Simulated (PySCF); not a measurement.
The vertical singlet excitations below were computed for one of the candidates. The calculation used TDDFT CAM-B3LYP/def2-SVPD, vertical, gas phase, core orbitals frozen in the response (PySCF 2.14.0, density-fitted response routines). Geometries: PBE0-D3(BJ)/def2-SVP, one conformer each.

| state | ν̃ (cm⁻¹) | f | main configurations (H = HOMO, L = LUMO) |
| --- | --- | --- | --- |
| S1 | 66210 | 0.089 | H-1/H→L (≥91%) |
| S2 | 66250 | 0.089 | H-1/H→L (≥91%) |
| S3 | 72320 | 0.018 | H-1/H→L+3 (≥78%), H-1/H→L+7 (≥12%) |
| S4 | 72350 | 0.018 | H-1/H→L+3 (≥78%), H-1/H→L+7 (≥12%) |
| S5 | 74770 | 0.016 | H-1/H→L+1/L+2 (≥81%) |
| S6 | 76080 | 0.020 | H-1/H→L+1/L+2 (≥76%) |
| S7 | 76110 | 0.018 | H-1/H→L+1/L+2 (≥74%) |
| S8 | 76330 | 0.0003 | H-1/H→L+1/L+2 (≥79%) |
| S9 | 79670 | 0.0078 | H-1/H→L+4 (≥85%) |
| S10 | 79730 | 0.0038 | H-1/H→L+4 (≥85%) |

Triplets computed (Tamm–Dancoff): 8.01, 8.01, 8.57 eV.

Task: Which structure fits?
A. `C=C[SiH2]F`
B. `FP(F)P[SiH3]`
C. `F[C@@H]1C[SiH2]1`
D. `C=C/C=C/C`
E. `C[Si](C)(C)F`

Result: E. Its S1, at 8.21 eV, is the highest among the candidates; the nearest of the others has S1 at 6.61 eV. Löwdin shares by element: HOMO (one of a set within 0.03 eV) carbon 49% or more, silicon 20%, fluorine 8% (atoms not listed hold the other 24%); LUMO carbon 33%, silicon 22% (atoms not listed hold the other 45%). At the same level the other candidates give, for their lowest levels:
- `F[C@@H]1C[SiH2]1`: 6.40 eV (f 0.055); 6.41 eV (f 0.135); 6.54 eV (f 0.006); 7.06 eV (f 0.031); 7.24 eV (f 0.007); T1 4.95 eV; HOMO -8.39, LUMO 0.90 eV
- `C=C/C=C/C`: 5.79 eV (f 0.832); 6.54 eV (f 0.002); 6.66 eV (f 0.001); 6.94 eV (f 0.015); 7.21 eV (f 0.001); T1 3.14 eV; HOMO -7.69, LUMO 0.43 eV
- `C=C[SiH2]F`: 6.61 eV (f 0.007); 7.11 eV (f 0.340); 7.78 eV (f 0.016); 7.95 eV (f 0.066); 8.35 eV (f 0.010); T1 4.20 eV; HOMO -9.79, LUMO 0.12 eV
- `FP(F)P[SiH3]`: 4.97 eV (f 0.010); 5.70 eV (f 0.174); 6.36 eV (f 0.024); 6.47 eV (f 0.116); 6.50 eV (f 0.004); HOMO -8.61, LUMO -0.02 eV

Orbitals of the list HOMO-3 to LUMO+2 that lie within 0.01 eV of each other are written together with a slash and their weights summed (≥ marks a lower bound); for degenerate orbitals outside that list single weights are arbitrary.

Time and hardware: 5 timed runs behind this (TDDFT CAM-B3LYP/def2-SVPD; inputs of 9 to 14 atoms) took 16 to 71 s of wall time each (median 41 s), on one thread of various Arm Neoverse and Intel Xeon processors (where recorded). Some hosts were shared with other jobs.
